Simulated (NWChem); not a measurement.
System meant: Al2H6O4; SMILES of its parts [OH][AlH][OH].[AlH]([OH])[OH]

Input file for NWChem:

```
start job
memory heap 200 mb stack 900 mb global 1100 mb
geometry units angstroms noautosym nocenter noautoz
  Al     1.373763     0.000745     0.032885
  Al    -1.196662    -0.051170    -0.027076
  H      0.040234     1.161740     0.089950
  O      2.198761    -0.010969     1.533355
  H      1.830413     0.376050     2.341603
  O      2.266744     0.047158    -1.427457
  H      1.952543    -0.353846    -2.251594
  H      0.092283    -1.213058    -0.085278
  O     -1.988371     0.041765     1.499680
  H     -2.694997    -0.579228     1.736757
  O     -1.912146    -0.174561    -1.588880
  H     -2.631496     0.417594    -1.859132
end
basis spherical
  * library 6-31g*
end
dft
  xc xtpss03 ctpss03
  iterations 150
end
property
  shielding 7 1 2 3 4 5 9 10
end
task dft property
```

End of the output:

```
 Vector   35  Occ=0.000000D+00  E= 1.691971D-03
              MO Center=  7.7D-02, -2.5D-02,  2.6D-03, r^2= 9.3D+00
   Bfn.  Coefficient  Atom+Function         Bfn.  Coefficient  Atom+Function
  ----- ------------  ---------------      ----- ------------  ---------------
    10      1.100884   1 Al s                29     -0.492201   2 Al px
    44     -0.410557   4 O  s                60     -0.410586   6 O  s
    28      0.362995   2 Al s                24     -0.322754   2 Al s
    25     -0.280560   2 Al px               78     -0.273045   9 O  s
    94     -0.273056  11 O  s                54      0.254440   5 H  s

 center of mass
 --------------
 x =   0.18888667 y =  -0.04721668 z =   0.00603403

 moments of inertia (a.u.)
 ------------------
         599.743639162895         -27.573873779009         -18.653267951658
         -27.573873779009        1981.414039753389         -15.155612333314
         -18.653267951658         -15.155612333314        1411.466307510145

     Multipole analysis of the density
     ---------------------------------

     L   x y z        total         alpha         beta         nuclear
     -   - - -        -----         -----         ----         -------
     0   0 0 0     -0.000000    -32.000000    -32.000000     64.000000

     1   1 0 0     -1.338901     -5.782290     -5.782290     10.225680
     1   0 1 0     -0.027175      1.516268      1.516268     -3.059710
     1   0 0 1     -0.031234     -0.187022     -0.187022      0.342810

     2   2 0 0    -38.121430   -385.400974   -385.400974    732.680518
     2   1 1 0      0.005534     -6.910512     -6.910512     13.826557
     2   1 0 1     -0.101404     -4.768392     -4.768392      9.435379
     2   0 2 0    -34.249132    -24.102758    -24.102758     13.956385
     2   0 1 1     -0.691305     -4.216783     -4.216783      7.742260
     2   0 0 2    -33.302220   -177.998144   -177.998144    322.694068

          -----------------------------------------
          Chemical Shielding Tensors (GIAO, in ppm)
          -----------------------------------------

 ------------------------------------------------------------------------
  xtpss03: d2 not coded                    0
 ------------------------------------------------------------------------
 ------------------------------------------------------------------------
  current input line :
    27: task dft property
 ------------------------------------------------------------------------
 ------------------------------------------------------------------------
 This error has not yet been assigned to a category
 ------------------------------------------------------------------------
 For more information see the NWChem manual at https://nwchemgit.github.io

0: xtpss03: d2 not coded:Received an Error in Communication
```

Task: Can this run be used? If not, why, and what is the fix?

Result: The program stopped with an error. Cause: this functional's second derivatives, which shieldings need, aren't coded here; the fix takes a hybrid GGA instead. This input runs:
```
start job
memory heap 200 mb stack 900 mb global 1100 mb
geometry units angstroms noautosym nocenter noautoz
  Al     1.373763     0.000745     0.032885
  Al    -1.196662    -0.051170    -0.027076
  H      0.040234     1.161740     0.089950
  O      2.198761    -0.010969     1.533355
  H      1.830413     0.376050     2.341603
  O      2.266744     0.047158    -1.427457
  H      1.952543    -0.353846    -2.251594
  H      0.092283    -1.213058    -0.085278
  O     -1.988371     0.041765     1.499680
  H     -2.694997    -0.579228     1.736757
  O     -1.912146    -0.174561    -1.588880
  H     -2.631496     0.417594    -1.859132
end
basis spherical
  * library 6-31g*
end
dft
  xc pbe0
  iterations 150
end
property
  shielding 7 1 2 3 4 5 9 10
end
task dft property
```
It converges to -788.96778 Ha (PBE0/6-31G* (spherical d), GIAO).
